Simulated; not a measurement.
Reactions of BF$_{2}$H$_{4}$NSi (`N[SiH2]B(F)F`).

Program: an electronic-structure code. Geometries: PBE0-D4/def2-TZVP. ΔE: electronic, gas phase. CCSD(T)/CBS is the MP2 limit (def2-TZVPP, def2-QZVPP) plus CCSD(T) − MP2 in def2-TZVPP, frozen cores. This one scheme is used for every species. DFT in def2-TZVPP. B3LYP here is the variant with VWN-RPA as its local correlation; programs differ in this. Elements past krypton have def2 core potentials. For Ge, I, Se outer-core shells are correlated without core-valence functions, which leaves a few kJ/mol of doubt a bond. Scalar relativity is left out up to krypton. One conformer a species, not always the lowest.

| reaction | HF/CBS(def2) (eV) | B3LYP-D4 (eV) | CCSD(T)/CBS(def2) (eV) |
| --- | --- | --- | --- |
| `N[SiH2]B(F)F` + `[SiH3][SeH]` → `N[SiH2][SiH2][SeH]` + `FBF` | -0.24 | -0.35 | -0.35 |
| `N[SiH2]B(F)F` + `C=N` → `C=NB(F)F` + `N[SiH3]` | -1.08 | -0.98 | -0.90 |
| `N[SiH2]B(F)F` + `CC(=O)O` → `CC(=O)OB(F)F` + `N[SiH3]` | -1.42 | -1.17 | -1.17 |
| `N[SiH2]B(F)F` + `C[SeH]` → `C[Se]B(F)F` + `N[SiH3]` | -0.85 | -0.84 | -0.87 |
| `N[SiH2]B(F)F` + NH₃ → `N[SiH2]N` + `FBF` | -1.13 | -0.94 | -0.96 |
| `N[SiH2]B(F)F` + H₂S → `FB(F)S` + `N[SiH3]` | -0.94 | -0.87 | -0.87 |
| `N[SiH2]B(F)F` + `OCO` → `N[SiH2]OCO` + `FBF` | -1.57 | -1.38 | -1.40 |
| `N[SiH2]B(F)F` + `OI` → `OB(F)F` + `N[SiH2]I` | -4.50 | -4.07 | -4.18 |
| `N[SiH2]B(F)F` + `O=C=N[SiH2]Cl` → `O=C=NB(F)F` + `N[SiH2][SiH2]Cl` | -0.19 | -0.29 | -0.23 |
| `N[SiH2]B(F)F` + `[OH][GeH3]` → `N[SiH2][O][GeH3]` + `FBF` | -1.84 | -1.59 | -1.62 |

Largest T1 diagnostic: 0.016, for `O=C=NB(F)F`.

Wall times of runs on species here (3 to 12 atoms): PBE0-D4/def2-TZVPP single point (25 runs), 0.25 to 5.5 s each; PBE0-D4/def2-TZVP vibrational analysis (21 runs), 2.9 s to 3.3 min each. They ran on 2 to 4 threads of various AMD EPYC, Arm Neoverse and Intel Xeon processors (where recorded). Some hosts were shared, so the times are rough. The program was a development build.
